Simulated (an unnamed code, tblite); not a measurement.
Cost and result up the ladder for Cu2(guanMe)2 (C₁₀H₂₄Cu₂N₆) (42 atoms). Total charge 0; singlet. Geometry: r2SCAN-D4/def2-SVP.

```csv
atom,x (Å),y (Å),z (Å)
Cu1,-1.147,0.105,0.313
N2,-0.667,1.638,1.282
C3,-1.335,1.963,2.530
C4,0.468,2.272,0.952
N5,0.726,3.537,1.478
C6,2.026,3.893,1.995
C7,-0.294,4.557,1.535
N8,1.357,1.706,0.122
C9,2.262,2.545,-0.643
Cu10,1.149,-0.108,-0.307
N11,0.800,-1.909,-0.699
C12,1.806,-2.927,-0.455
C13,-0.467,-2.273,-0.949
N14,-0.726,-3.536,-1.479
C15,0.061,-4.080,-2.560
C16,-1.795,-4.366,-0.976
N17,-1.487,-1.440,-0.695
C18,-2.732,-1.584,-1.428
H19,-2.212,2.625,2.395
H20,-0.658,2.454,3.252
H21,-1.708,1.037,2.997
H22,2.541,4.658,1.382
H23,2.662,2.999,2.038
H24,1.930,4.295,3.021
H25,0.074,5.489,1.065
H26,-1.180,4.222,0.978
H27,-0.604,4.802,2.570
H28,2.363,2.140,-1.663
H29,3.283,2.585,-0.216
H30,1.898,3.585,-0.729
H31,2.454,-3.119,-1.332
H32,1.360,-3.893,-0.155
H33,2.470,-2.596,0.361
H34,-0.601,-4.411,-3.383
H35,0.676,-4.950,-2.254
H36,0.731,-3.304,-2.954
H37,-2.215,-3.914,-0.068
H38,-2.616,-4.506,-1.708
H39,-1.407,-5.368,-0.713
H40,-3.524,-2.093,-0.844
H41,-3.123,-0.585,-1.684
H42,-2.602,-2.146,-2.370
```

The unnamed code on 2 threads of AMD EPYC 7R13 on a shared host and a share (18 GiB) of an NVIDIA H100 80GB HBM3; xTB runs through tblite on one thread. Times are rough, summed over both states, and most runs start from the orbitals of an earlier one. PBE0-D4/def2-TZVP serves as the yardstick here, not as an exact answer. The other state is a doublet.

The xTB rows come from tblite. Single mean-field runs in def2-TZVP are fitted with def2-universal-jkfit. HOMO above LUMO, or a gap near zero within one spin, warns that the state may not be the lowest or that an electron is smeared out.

Run but left out: PBE-QIDH/def2-TZVP (charge +1 doublet: ⟨S²⟩ 0.94, where a pure state has 0.75).

Raw xTB energies of ions are shifted by several eV.

| level | functions | wall time | vertical IE (eV) | difference from PBE0-D4/def2-TZVP (eV) | remarks |
| --- | --- | --- | --- | --- | --- |
| GFN2-xTB | 106 | – | 10.32 | 4.07 | – |
| GFN1-xTB | 130 | – | 11.56 | 5.31 | – |
| PBE0-D4/def2-TZVP | 730 | 19 s | 6.25 | 0.00 | – |
| PBE-D4/def2-TZVP (with forces) | 730 | 19 s | 6.09 | -0.16 | gap within one spin near zero (+1 doublet) |
